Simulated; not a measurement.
The gradient vanishes at this geometry of Be(Me) (point group C3v).

```xyz
5

Be    -1.1408    -0.6461    -0.8998
C      0.0693     0.0393     0.0547
H      0.6301    -0.7263     0.6024
H     -0.3473     0.7321     0.7944
H      0.7885     0.6011    -0.5517
```
Charge 0, spin multiplicity 2.

Problem. A frequency calculation with B3LYP (VWN5)/def2-TZVP, unrestricted follows. What does it show?

Solution. Minimum. Harmonic wavenumbers (cm⁻¹): 579, 579, 862, 1219, 1436, 1436, 2997, 3063, 3063. No other multiplicity that converged ends lower. At this point <S²> = 0.75.
